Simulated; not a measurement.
Reaction (redistribution): `CCBO` + `O=C(S)O[SiH3]` → `CCB(O)S` + `O=CO[SiH3]`

Isolated molecules relaxed with PBE0-D4/def2-TZVP; ΔE leaves out vibrations. CCSD(T)/CBS is the MP2 limit (def2-TZVPP, def2-QZVPP) plus CCSD(T) − MP2 in def2-TZVPP, frozen cores. Functionals use def2-TZVPP. B3LYP here is the variant with VWN-RPA as its local correlation; programs differ in this. One conformer a species, not always the lowest.

(1) Is it downhill or uphill in electronic energy at CCSD(T)/CBS, and by how much? (Best estimate.)

(2) What do these levels give: B3LYP-D4, BLYP, r2SCAN0, MP2/def2-TZVPP, SCS-MP2/def2-QZVPP, MP2/CBS(def2)? (Best estimate.)

Largest T1 diagnostic among the species: 0.016.

## Answers

(1) Computed: Downhill: ΔE = -23.5 kcal/mol.

(2) Computed: B3LYP-D4 -21.8, BLYP -20.4, r2SCAN0 -23.2, MP2/def2-TZVPP -23.9, SCS-MP2/def2-QZVPP -23.3, MP2/CBS(def2) -23.8 kcal/mol.

From BLYP to BHLYP (50 % exact exchange), in def2-TZVPP and without D4, ΔE moves by −2.3 kcal/mol. Leaving LDA and LC-ωPBE aside and taking each functional with its dispersion term where it has one, the values, not all of them listed here, spread over 2.8 kcal/mol, from PBE-QIDH to BLYP-D4.

Wall times of runs on species here (8 to 12 atoms): BLYP-D4/def2-TZVPP single point (4 runs), 1.6 to 4.3 s each; PBE0-D4/def2-TZVP vibrational analysis (4 runs), 78 s to 4 min each. They ran on 2 to 4 threads of Arm Neoverse V1 or Arm Neoverse V2 (where recorded). Some hosts were shared, so the times are rough. The program was a development build.
